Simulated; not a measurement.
Stepwise reaction of `C[S][Sn][S]C` with hydrogen fluoride, as a gas-phase model of exchange steps in deposition or etching. ΔE in kJ/mol; ΔG adds harmonic PBE0-D4 terms to CCSD(T)/CBS, at 1 bar.

Program: an electronic-structure code. Geometries: PBE0-D4/def2-TZVP. ΔE: electronic, gas phase. CCSD(T)/CBS is the MP2 limit (def2-TZVPP, def2-QZVPP) plus CCSD(T) − MP2 in def2-TZVPP, frozen cores. This one scheme is used for every species. Functionals use def2-TZVPP. B3LYP here is the variant with VWN-RPA as its local correlation; programs differ in this. def2 core potentials past Kr. For Sn outer-core shells are correlated without core-valence functions, which leaves a few kJ/mol of doubt a bond. Each species was taken in one conformer, which may not be the lowest.

| step | reaction | PBE-D4 | B3LYP-D4 | ωB97M-V | CCSD(T)/CBS | ΔG(600 K) |
| --- | --- | --- | --- | --- | --- | --- |
| 1 | `C[S][Sn][S]C` + H–F → `C[S][Sn][F]` + CH₃SH | -20.8 | -26.2 | -31.6 | -18.0 | -40.4 |
| 2 | `C[S][Sn][F]` + H–F → `[F][Sn][F]` + CH₃SH | -4.4 | -10.6 | -17.0 | -7.2 | -21.9 |

Problem. By hand: ΔE of the 2 steps together at CCSD(T)/CBS.

Solution. (-18.0) + (-7.2) = -25.2 kJ/mol, or -12.6 kJ/mol a step.

In ΔE each step is higher than the one before. All are downhill at CCSD(T)/CBS. ΔG lies between -40.4 and -21.9 kJ/mol a step. PBE-D4 differs from CCSD(T)/CBS by -2.8 to 2.8 kJ/mol a step. Isolated molecules leave out the surface, adducts and barriers. Largest T1 diagnostic: 0.017.

Wall times of runs on species here (2 to 11 atoms): PBE-D4/def2-TZVPP single point (5 runs), 0.2 to 6.5 s each on 2 to 4 threads, plus one NVIDIA H100 GPU for one of the runs; MP2/def2-QZVPP single point (2 runs), 9.5 to 21 s each on 2 threads, plus one NVIDIA H100 GPU for one of the runs. They ran on various AMD EPYC, Arm Neoverse and Intel Xeon processors (where recorded). Some hosts and some GPUs were shared, so the times are rough. The program was a development build.
